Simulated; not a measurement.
Eu7+, 56 electrons, occupied as [Kr] 4d10 4f3 5s1 5p6 (not the ground configuration).

Method: scalar-relativistic Kohn-Sham, LDA (Slater exchange, Perdew-Wang correlation), spin-polarised, spherical densities, finite nucleus; open shells are filled with parallel spins first (spin-orbit coupling, left out, can overturn this in heavy ions); Fermi nuclear charge, rms radius 5.1115 fm; computed with a radial shooting solver on a logarithmic mesh with Libxc functionals.

Energy parts (hartree):
total: -10822.4243
kinetic: 11591.4835
electron-nucleus: -26136.0032
Hartree: 3952.0655
exchange-correlation: -229.9701

Orbitals (lengths in bohr, moments of r in powers of bohr):
| orbital | occ. | eigenvalue (hartree) | <r^2> | <1/r> | <r> |
|---|---|---|---|---|---|
| 1s up | 1 | -1780.071 | 0.0006803 | 70.15 | 0.02234 |
| 1s down | 1 | -1780.066 | 0.0006803 | 70.15 | 0.02234 |
| 2s up | 1 | -296.2023 | 0.01070 | 16.26 | 0.09520 |
| 2s down | 1 | -296.1967 | 0.01070 | 16.26 | 0.09520 |
| 2p up | 3 | -264.5380 | 0.008600 | 15.23 | 0.08394 |
| 2p down | 3 | -264.5331 | 0.008600 | 15.23 | 0.08394 |
| 3s up | 1 | -68.89691 | 0.07138 | 5.953 | 0.2500 |
| 3s down | 1 | -68.83882 | 0.07131 | 5.956 | 0.2498 |
| 3p up | 3 | -59.03990 | 0.07147 | 5.607 | 0.2483 |
| 3p down | 3 | -58.98228 | 0.07138 | 5.610 | 0.2482 |
| 3d up | 5 | -45.80882 | 0.06016 | 5.322 | 0.2262 |
| 3d down | 5 | -45.76298 | 0.06006 | 5.325 | 0.2260 |
| 4s up | 1 | -17.30983 | 0.3551 | 2.535 | 0.5611 |
| 4s down | 1 | -17.18674 | 0.3551 | 2.535 | 0.5611 |
| 4p up | 3 | -14.02563 | 0.3973 | 2.341 | 0.5915 |
| 4p down | 3 | -13.90361 | 0.3974 | 2.340 | 0.5915 |
| 4d up | 5 | -9.43851 | 0.4664 | 2.082 | 0.6355 |
| 4d down | 5 | -9.31738 | 0.4669 | 2.081 | 0.6357 |
| 4f up | 3 | -4.40038 | 0.6497 | 1.676 | 0.7337 |
| 4f down | 0 | -4.28003 | 0.6580 | 1.671 | 0.7375 |
| 5s up | 1 | -5.27893 | 1.687 | 1.093 | 1.230 |
| 5s down | 0 | -5.19216 | 1.710 | 1.085 | 1.238 |
| 5p up | 3 | -4.30926 | 2.056 | 0.9789 | 1.356 |
| 5p down | 3 | -4.23542 | 2.092 | 0.9685 | 1.368 |

The highest occupied level is 5p down at -115.25 eV. The configuration is held as typed, so some empty levels lie below it. Spin moment in Bohr magnetons: 4. The spin density at the nucleus is 360.2 e/bohr^3 (1s 1.2, 2s -0.4, 3s -7.8, 4s 1.3, 5s 365.9). Summed over all electrons, <r^2> = 25.09 bohr^2, which gives a Langevin (diamagnetic) susceptibility term of -19.9 x 10^-6 cm^3/mol. The density falls to 0.001 e/bohr^3 at r = 2.81 bohr. The electron density at the nucleus is 6.031e+05 e/bohr^3 (large components only).

The run behind this took 0.18 s of wall time on one thread (processor not recorded).
